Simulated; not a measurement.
Consider the cleavage of the B–Si bond: `B[Si](B)(C)[SiH3]` + `NCCN` → `BNCCN` + `B[SiH](C)[SiH3]`.

Program: an electronic-structure code. Geometries: PBE0-D4/def2-TZVP. ΔE: electronic, gas phase. CCSD(T)/CBS adds triple-zeta CCSD(T) − MP2 to the extrapolated MP2 energy (def2 sets, frozen cores). Functionals use def2-TZVPP. B3LYP here is the variant with VWN-RPA as its local correlation; programs differ in this. One conformer a species, not always the lowest. Close contacts that the SMILES don't draw, and that count in the energies: H···B 1.31 Å in `B[Si](B)(C)[SiH3]`.

| level | ΔE (kJ/mol) |
| --- | --- |
| r2SCAN-D4 | -114.4 |
| PBE0-D4 | -112.7 |
| B3LYP-D4 | -159.4 |
| CCSD(T)/def2-TZVPP | -148.6 |
| HF/def2-QZVPP | -275.6 |
| MP2/def2-QZVPP | -128.6 |
| HF/CBS(def2) | -275.6 |
| MP2/CBS(def2) | -126.3 |

(1) What does CCSD(T)/CBS give? (An estimate is asked.)

Largest T1 diagnostic among the species: 0.013.

Answers

(1) The program gave: -142.9 kJ/mol. The listed levels differ from it by 28.5, 30.2, -16.5, -5.7, -132.7, 14.3, -132.7, 16.6 kJ/mol.

From PBE to PBE0 (25 % exact exchange), in def2-TZVPP and without D4, ΔE moves by −19.0 kJ/mol. In def2-TZVPP, CCSD(T) changes the Hartree–Fock value by +127.2 kJ/mol (the triples alone add +20.2 kJ/mol) and MP2 changes it by +143.8 kJ/mol.

CCSD(T)/CBS has its own doubt, a few kJ/mol and more with outer-core shells, so smaller differences from it don't rank the levels.

Wall times of runs on species here (12 to 15 atoms): PBE0-D4/def2-TZVPP single point (4 runs), 1.9 to 4.8 s each; B3LYP-D4/def2-TZVPP single point (4 runs), 3.1 to 8 s each; PBE0-D4/def2-TZVP relaxation (4 runs), 16 to 53 s each; CCSD(T)/def2-TZVPP single point (4 runs), 89 s to 16 min each. They ran on 4 threads of Arm Neoverse V1 or Arm Neoverse V2. The hosts were shared with other jobs. The program was a development build.
